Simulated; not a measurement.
Program: an electronic-structure code.

Input file:

```yaml
crystal:
  periodic: [false, false, false]
  atoms:
    - { symbol: "N", position_ang: [-2.486836, 0.137359, 0.389594] }
    - { symbol: Si, position_ang: [-1.080814, 0.185037, 1.463205] }
    - { symbol: "N", position_ang: [0.428011, -0.410051, 0.747077] }
    - { symbol: C, position_ang: [1.007255, 0.326823, -0.391301] }
    - { symbol: "N", position_ang: [2.107186, -0.551167, -0.943952] }
    - { symbol: F, position_ang: [1.470252, 1.56092, 0.07622] }
    - { symbol: S, position_ang: [-0.144679, 0.717226, -1.834357] }
    - { symbol: H, position_ang: [-2.164965, 0.507776, -0.542513] }
    - { symbol: H, position_ang: [-2.731746, -0.861502, 0.184967] }
    - { symbol: H, position_ang: [-1.345201, -0.642338, 2.615793] }
    - { symbol: H, position_ang: [-0.833013, 1.562438, 1.812573] }
    - { symbol: H, position_ang: [0.439478, -1.423601, 0.504927] }
    - { symbol: H, position_ang: [2.785848, -0.658362, -0.141611] }
    - { symbol: H, position_ang: [2.63195, 0.058593, -1.62758] }
    - { symbol: H, position_ang: [-0.104525, -0.56005, -2.283941] }
basis:
  gaussian: { orbitals: STO-3G }
hamiltonian:
  xc: pbe0
  dispersion: d4
neb:
  order_check: false
  images: 9
  f_tol: 0.2
  max_iterations: 8
  final_atoms:
    - { symbol: "N", position_ang: [-2.16859512, -0.26538689, 0.41186463] }
    - { symbol: Si, position_ang: [-1.13668662, 0.98022732, 1.49583756] }
    - { symbol: "N", position_ang: [0.16402379, -0.15609235, 0.65842207] }
    - { symbol: C, position_ang: [1.07763473, 0.46329142, -0.34696538] }
    - { symbol: "N", position_ang: [1.85077083, -0.63738196, -1.05259895] }
    - { symbol: F, position_ang: [1.95597882, 1.36473583, 0.27530234] }
    - { symbol: S, position_ang: [0.08357556, 1.36325357, -1.62605432] }
    - { symbol: H, position_ang: [-2.63178876, 0.11259338, -0.44380078] }
    - { symbol: H, position_ang: [-2.82697753, -0.95060597, 0.84437293] }
    - { symbol: H, position_ang: [-1.21562167, 0.00691773, 2.61666585] }
    - { symbol: H, position_ang: [-1.08837239, -0.64629491, 0.2172398] }
    - { symbol: H, position_ang: [0.75925532, -0.73233627, 1.30367897] }
    - { symbol: H, position_ang: [2.37270321, -1.13966825, -0.28145461] }
    - { symbol: H, position_ang: [2.62950555, -0.13075726, -1.55881273] }
  initial_path: idpp
```

Run as:

```bash
$ dft run input.yaml --threads 1 --pin off --max-ram 2048MiB --backend cpu --events-out ev --progress --plain --runs-dir out
```

Q: What does the program answer?

A: The input was rejected before any iteration.

```
Error: invalid value for `neb.final_atoms`: lists 14 atoms but crystal.atoms has 15 — the final endpoint must contain the same atoms in the same order
```

Timing: the PBE0-D4/STO-3G path search behind this (15 atoms in its input) lasted 0.03 s of wall time on one thread of Arm Neoverse V1. The host was shared, and the program was a development build.
